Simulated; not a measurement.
Saddle point of C2H7BS, closed shell (C₂H₇BS ([CH3][CH2][BH][SH]) → BHS ([BH][S]) + C₂H₆ (CC); bonds formed: C2–H5; bonds broken: B1–C2, S4–H5), PBE0-D4/def2-TZVP structure:

```xyz
11
angstrom
B -0.4176 0.1708 1.3680
C 0.6389 -0.0211 -0.0386
C -0.2625 -0.4101 -1.1972
S -0.5241 1.7264 2.0847
H 0.3509 1.0521 0.7197
H -0.9171 -0.8959 1.5570
H 1.2448 -0.8385 0.3592
H 1.3683 0.7381 -0.3675
H -0.9467 -1.2109 -0.9128
H -0.8628 0.4421 -1.5230
H 0.3279 -0.7527 -2.0495
```

Energies are electronic, without zero-point energy. Barriers and step energies count from the start structure reached by relaxing down the imaginary mode; all methods use the PBE0-D4 structures, on which another method's saddle can fall below an end. Basis: def2-TZVPP, with def2-QZVPP for the basis limit; cores frozen in the correlated methods. B3LYP uses VWN-RPA correlation. Extrapolation: Hartree–Fock as exp(−7.88 √X), correlation as X^−2.97.

```
      method  barrier (kJ/mol)  step energy (kJ/mol)
       SPW92             177.5                  88.8
      PBE-D4                 ?                  59.3
     BLYP-D4             210.7                  39.8
   r2SCAN-D4             205.5                  57.9
      B97M-V             217.3                  51.6
     PBE0-D4             211.9                  67.1
    B3LYP-D4                 ?                  48.3
  r2SCAN0-D4                 ?                  64.5
    BHLYP-D4             249.0                  56.8
CAM-B3LYP-D4             234.4                  56.2
     wB97X-V             233.7                  62.8
     wB97M-V             227.1                  54.7
      B2PLYP             224.4                  41.7
    PBE-QIDH             221.6                  62.9
  RPA on PBE             227.3                  36.9
          HF             293.0                  42.2
         MP2             213.2                  42.8
        CCSD             240.5                  47.5
     CCSD(T)             226.3                  43.6
```

Task: Fill in the withheld barriers. (An estimate is asked for; the value comes from the calculation.)

Result: Computed: PBE-D4 192.9; r2SCAN0-D4 218.6; B3LYP-D4 224.8 kJ/mol. Each is the energy of the saddle less that of the start structure, by the same method.

For comparison, the barrier by CCSD(T) at an estimated basis limit (MP2 extrapolated from triple and quadruple zeta, plus CCSD(T) − MP2 in triple zeta) is 222.9 kJ/mol.

T1 diagnostic: at most 0.016.

Labels in which every atom is bracketed show which atoms are joined, not bond orders.

For scale, one of the runs: CCSD(T)/def2-TZVPP, 233 basis functions, launched by `dft run in.yaml --threads 4 --pin off --events-out ev --progress --plain --max-ram 9574MiB`. The run took 85 s on 4 CPU threads of an Arm Neoverse V1 (shared host), with 4.1 GiB of host memory at its peak.
